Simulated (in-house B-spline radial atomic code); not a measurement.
**The protactinium ion Pa⁶⁴⁺: [Ar] (3d3/2)4 (3d5/2)5**

Level of theory: Dirac-Hartree-Fock, average of the jj configuration, Fermi nucleus of rms radius 5.69952 fm; calculated with a radial B-spline atomic code at the basis-set limit.

Screening seen three ways: the hydrogenic charge with the same mean radius, Z_r = [3n² - l(l+1)]/(2<r>), the one with the same energy, Z_e = n√(-2ε), and Slater's rules. Values are occupation-weighted means over j. An effective charge above Z reflects the relativistic contraction of the inner shells.

```json
{"shell": "1s", "electrons": "2", "ε (eV)": "-117650", "<r> (bohr)": "0.01388", "Z_r": "108.10", "Z_e": "92.99", "Slater": "90.70"}
{"shell": "2s", "electrons": "2", "ε (eV)": "-25401", "<r> (bohr)": "0.0573", "Z_r": "104.72", "Z_e": "86.42", "Slater": "86.85"}
{"shell": "2p", "electrons": "6", "ε (eV)": "-22195", "<r> (bohr)": "0.05314", "Z_r": "94.08", "Z_e": "80.78", "Slater": "86.85"}
{"shell": "3s", "electrons": "2", "ε (eV)": "-9273.2", "<r> (bohr)": "0.1459", "Z_r": "92.50", "Z_e": "78.32", "Slater": "79.75"}
{"shell": "3p", "electrons": "6", "ε (eV)": "-8339.6", "<r> (bohr)": "0.1477", "Z_r": "84.61", "Z_e": "74.27", "Slater": "79.75"}
{"shell": "3d", "electrons": "9", "ε (eV)": "-7441.8", "<r> (bohr)": "0.1344", "Z_r": "78.12", "Z_e": "70.16", "Slater": "70.20"}
```

The least bound orbital is 3d5/2 at -7359 eV, while the most diffuse is 3p3/2 (<r> = 0.1532 bohr against 0.1366 bohr): energy order and size order differ.

For the 1s electron the small component carries 12.4 % of the norm, the zero-frequency Breit interaction raises the level by 484.7 eV, self-energy by 335 eV, and vacuum polarisation lowers it by 82.23 eV.

Timing: the calculation behind this took 0.39 s of wall time on one thread (processor not recorded).
